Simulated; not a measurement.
Effect of the nuclear size on the dubnium ion Db+, [Rn] 5f14 6d2 7s2. Calculated with a radial shooting solver on a logarithmic mesh with Libxc functionals: Dirac Kohn-Sham, LDA (Slater exchange, Perdew-Wang correlation), spin-unpolarised, spherical densities, finite nucleus; open shells are shared between the two j in proportion to 2j + 1; Fermi nuclear charge, rms radius 5.96 fm. The rms radius is varied about that value; shifts are against it.

| rms radius (fm) | total energy shift (eV) | density at nucleus (e/bohr^3) | 1s1/2 shift (meV) | 2s1/2 shift (meV) | 6s1/2 shift (meV) | 6p1/2 shift (meV) | 7s1/2 shift (meV) | 6d5/2 shift (meV) | 7p1/2 (empty) shift (meV) |
|---|---|---|---|---|---|---|---|---|---|
| 5.346 | -256 | 2.035e+07 | -94200 | -18400 | -71.6 | -3.30 | -6.85 | 3.85 | 1.14 |
| 5.6142 | -145 | 1.959e+07 | -53300 | -10400 | -40.5 | -1.88 | -3.87 | 2.18 | 0.646 |
| 5.9599 | 0 | 1.869e+07 | 0.000 | 0.000 | 0.000 | 0.000 | 0.000 | 0.000 | 0.000 |
| 6.1923 | 98.3 | 1.814e+07 | 36300 | 7080 | 27.5 | 1.28 | 2.63 | -1.48 | -0.438 |
| 6.979 | 437 | 1.652e+07 | 161000 | 31500 | 122 | 5.76 | 11.7 | -6.59 | -1.94 |

Slopes of the eigenvalues against <r^2> in GHz/fm^2, as finite differences over the two radii next to the reference (eigenvalue slopes, not the field-shift constants of lines): 1s1/2 3170000, 2s1/2 620000, 6s1/2 2410, 6p1/2 112, 7s1/2 230, 6d5/2 -130, 7p1/2 (empty) -38.4.

Time and hardware: 5 timed runs behind this took 0.24 s of wall time each, on one thread (processor not recorded).
